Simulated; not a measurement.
Series MgX2: PBE-D4/def2-TZVP single points on relaxed structures, gas phase. Core potentials for I, no spin–orbit coupling. Binding counts from free atoms in the multiplicity of their measured ground term, without zero-point energy. A dash marks a value that wasn't run or was left out as unsound. The structures are stationary points that may keep the symmetry of their start. Remarks come from the PBE and PBE0 runs and from stability tests at other levels; not every state was tested. HOMO above LUMO (over both spins in singlets and doublets, within one spin in higher multiplets; at PBE or PBE0), or a gap under 0.15 eV within one spin, warns that the state may not be the lowest or that an electron is smeared out.

```
            species  atoms    state             geometry  HOMO (eV)  LUMO (eV)  gap (eV)  vertical IE (eV)  vertical triplet (eV)  binding per atom (eV)  point group (within 0.1 Å)                                                                                                                                                                     remarks
              MgBr2      3  singlet  r2SCAN-D4/def2-TZVP      -7.21      -2.58      4.63             10.03                   4.59                   2.37                         D∞h                                                           gap within one spin near zero at PBE or PBE0 (+1 doublet), gap within one spin near zero at PBE or PBE0 (triplet)
               MgH2      3  singlet    PBE0-D4/def2-TZVP      -6.05      -1.16      4.88              9.42                   4.57                   1.46                         D∞h                                                                                                                                                                           –
               MgI2      3  singlet  r2SCAN-D4/def2-TZVP      -6.65      -2.61      4.04                 –                      –                   1.97                         D∞h  gap within one spin near zero at PBE or PBE0 (+1 doublet), HOMO above LUMO (+1 doublet), gap within one spin near zero at PBE or PBE0 (triplet), HOMO above LUMO (triplet)
              MgCl2      3  singlet    PBE0-D4/def2-TZVP      -7.63      -2.50      5.12             10.70                   5.11                   2.70                         D∞h                                                           gap within one spin near zero at PBE or PBE0 (+1 doublet), gap within one spin near zero at PBE or PBE0 (triplet)
   Mg(CN)2 (MgC2N2)      5  singlet     PBE0-D4/def2-SVP      -8.11      -2.60      5.50             11.05                   5.46                   5.00                         D∞h                                                                                                                                                                           –
   Mg(OH)2 (MgO2H2)      5  singlet  r2SCAN-D4/def2-TZVP      -6.24      -1.75      4.49              9.71                   4.59                   3.46                           –                                                           gap within one spin near zero at PBE or PBE0 (+1 doublet), gap within one spin near zero at PBE or PBE0 (triplet)
  Mg(CCH)2 (C4H2Mg)      7  singlet      PBE-D4/def2-SVP      -6.53      -1.55      4.98              9.20                   4.69                   4.62                         D∞h                                                           gap within one spin near zero at PBE or PBE0 (+1 doublet), gap within one spin near zero at PBE or PBE0 (triplet)
Mg(SiH3)2 (MgSi2H6)      9  singlet  r2SCAN-D4/def2-TZVP      -5.65      -2.01      3.64              8.17                   3.33                   2.55                           –                                                                                                                                                                           –
     MgMe2 (C2H6Mg)      9  singlet   B3LYP-D4/def2-TZVP      -5.28      -1.14      4.14              8.28                   3.85                   3.44                          D3                                                                                                                                                                           –
Mg(OMe)2 (C2H6MgO2)     11  singlet   r2SCAN-D4/def2-SVP      -5.58      -1.88      3.70              8.40                   3.72                   3.84                          D3                                                           gap within one spin near zero at PBE or PBE0 (+1 doublet), gap within one spin near zero at PBE or PBE0 (triplet)
Mg(vinyl)2 (C4H6Mg)     11  singlet     PBE0-D4/def2-SVP      -5.56      -1.46      4.10              8.26                   3.93                   4.03                          C2                                                                                                                                                                           –
```

The gap (eV) runs from 3.64 (Mg(SiH3)2) to 5.50 (Mg(CN)2). The vertical IE (eV) runs from 8.17 (Mg(SiH3)2) to 11.05 (Mg(CN)2). The vertical triplet (eV) runs from 3.33 (Mg(SiH3)2) to 5.46 (Mg(CN)2).

Timing: 53 of the runs behind this (inputs of 3 to 11 atoms) took 0.15 to 38 s of wall time each (median 2.1 s), on 4 threads of various AMD EPYC, Arm Neoverse and Intel Xeon processors. For example: PBE0-D4/def2-TZVP single point (11 runs, 3 to 11 atoms), 0.15 to 3.5 s each; PBE0-D4/def2-TZVP relaxation (2 runs, 3 atoms), 0.55 to 2.5 s each; PBE-D4/def2-SVP relaxation (7 atoms), 2.1 s; B3LYP-D4/def2-TZVP relaxation (9 atoms), 3.7 s; r2SCAN-D4/def2-SVP relaxation (11 atoms), 18 s; PBE0-D4/def2-SVP relaxation (2 runs, 5 to 11 atoms), 4.7 to 38 s each. Launch command: `dft run in.yaml --threads 4 --pin off --events-out ev --progress --plain --max-ram 3916MiB`. This isn't a like-for-like benchmark. The hosts were shared, so the times are rough. The program was a development build.
